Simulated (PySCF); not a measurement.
Spectra and structures to be paired. Computed with TDDFT CAM-B3LYP/def2-SVPD, vertical, gas phase, core orbitals frozen in the response (PySCF 2.14.0, density-fitted response routines). Geometries: PBE0-D3(BJ)/def2-SVP; one conformer of each isolated species. Triplets are in the Tamm–Dancoff approximation. Atoms past krypton carry core potentials; spin–orbit coupling is left out. Ions are computed without counter-ions or solvent.

A. `C#C[SiH2]P`
B. `N#[N]->[Mo](<-[C-]#[O+])(<-[C-]#[O+])(<-[C-]#[O+])(<-[C-]#[O+])<-[C-]#[O+]`
C. `N#[C][Cu-][C]#N`
D. `N[SiH2]CC[SiH2]O`
E. `CCO[SiH2]N[SiH3]`

Lowest singlet levels (six at most, fewer where fewer were computed) with oscillator strengths:

1. 6.36 eV (f 0.007); 6.78 eV (f 0.006); 7.36 eV (f 0.001); 7.57 eV (f 0.001); 7.63 eV (f 0.045); 7.85 eV (f 0.011); T1 6.04 eV
2. 3.54 eV (f 0.000); 3.63 eV (f 0.022 summed over 2 states); 3.74 eV (f 0.000); 3.86 eV (f 0.000); 3.89 eV (f 0.000); 4.23 eV (f 0.023); T1 3.26 eV
3. 5.86 eV (f 0.000); 6.07 eV (f 0.063); 6.09 eV (f 0.003); 6.69 eV (f 0.012); 6.72 eV (f 0.058); 6.90 eV (f 0.257); T1 4.80 eV
4. 6.81 eV (f 0.023); 7.25 eV (f 0.001); 7.59 eV (f 0.006); 7.90 eV (f 0.046); 8.00 eV (f 0.012); 8.09 eV (f 0.002); T1 6.46 eV
5. 5.35 eV (f 0.163 summed over 2 states); 5.54 eV (f 0.000); 5.55 eV (f 0.000 summed over 2 states); 5.70 eV (f 0.000 summed over 2 states); 5.96 eV (f 0.130 summed over 2 states); 6.03 eV (f 0.240); T1 4.83 eV

Question: Match each spectrum to its molecule.

Answer: 1 = E, 2 = B, 3 = A, 4 = D, 5 = C.
- A: S1 at 5.86 eV, HOMO→LUMO+1 (32%), HOMO-1→LUMO (32%), HOMO-2→LUMO+1 (20%); Löwdin shares by element: HOMO phosphorus 54%, carbon 24%, silicon 9%; LUMO carbon 45%, phosphorus 20%, silicon 20% (atoms not listed hold the other 15%); HOMO -8.77 and LUMO 0.60 eV; point group Cs, 1 of its 6 listed states under f = 0.0005.
- B: S1 at 3.54 eV, HOMO-2→LUMO (93%); for S1 the Löwdin share of molybdenum is 53% in HOMO-2 and at most 12% in LUMO; HOMO -8.09 and LUMO -1.12 eV; point group C4v, 4 of its 7 listed states under f = 0.0005.
- C: S1 at 5.35 eV, HOMO→LUMO/LUMO+1 (≥74%); Löwdin shares by element: HOMO copper 80%, carbon 17%; LUMO (one of a set within 0.03 eV) copper 69%, carbon 19%, nitrogen 6% or more; HOMO -4.60 and LUMO 4.22 eV; point group D∞h, 5 of its 10 listed states under f = 0.0005.
- D: S1 at 6.81 eV, HOMO-1→LUMO (66%), HOMO→LUMO (20%); Löwdin shares by element: HOMO carbon 30%, oxygen 27%, silicon 15% or more (atoms not listed hold the other 28%); LUMO hydrogen 29% or more, silicon 25% or more, nitrogen 11% (atoms not listed hold the other 35%); HOMO -9.13 and LUMO 0.74 eV.
- E: S1 at 6.36 eV, HOMO→LUMO (93%); Löwdin shares by element: HOMO nitrogen 49%, silicon 23%, hydrogen 6% or more (atoms not listed hold the other 22%); LUMO silicon 37%, hydrogen 14% or more, nitrogen 9% (atoms not listed hold the other 39%); HOMO -8.72 and LUMO 1.01 eV.

A slash joins orbitals within 0.01 eV of each other, whose weights are summed (≥ marks a lower bound).

Cost: 5 timed runs behind this (TDDFT CAM-B3LYP/def2-SVPD; inputs of 5 to 17 atoms) needed 10 s to 9.2 min of wall time each (median 6.4 min), on one thread of Arm Neoverse N1 or Arm Neoverse V1 (where recorded). Some hosts were shared with other jobs.
